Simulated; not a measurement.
Results of a calculation; reference values are marked as such.
Q: Ra12+, configuration [Kr] 4d10 4f14 5s2 5p(1/2: 2, 3/2: 3) 5d(3/2: 4, 5/2: 5) (not the ground configuration). Code: a radial shooting solver on a logarithmic mesh with Libxc functionals. Model: Dirac Kohn-Sham, PBE, spin-unpolarised, spherical densities, finite nucleus; Fermi nuclear charge, rms radius 5.7211 fm.

Spin-orbit splittings of the eigenvalues, e(l+1/2) - e(l-1/2), with zeta = 2 splitting/(2l+1) and mean radii in bohr:

shell  occ.  splitting (eV)  zeta (eV)  <r> j=l-1/2  <r> j=l+1/2
2p        6            3075       2050      0.04921      0.05889
3p        6           700.2      466.8       0.1480       0.1655
3d       10           145.3      58.10       0.1431       0.1483
4p        6           178.6      119.1       0.3426       0.3781
4d       10           33.24      13.30       0.3771       0.3880
4f       14               ?          ?       0.3830       0.3885
5p        5           41.27      27.52       0.7534       0.8256
5d        9           6.471      2.588       0.9173       0.9400

Estimate the 4f splitting.

A: 8.304 eV (zeta = 2.372 eV).

Time and hardware: the calculation behind this took 0.12 s on one thread (processor not recorded).
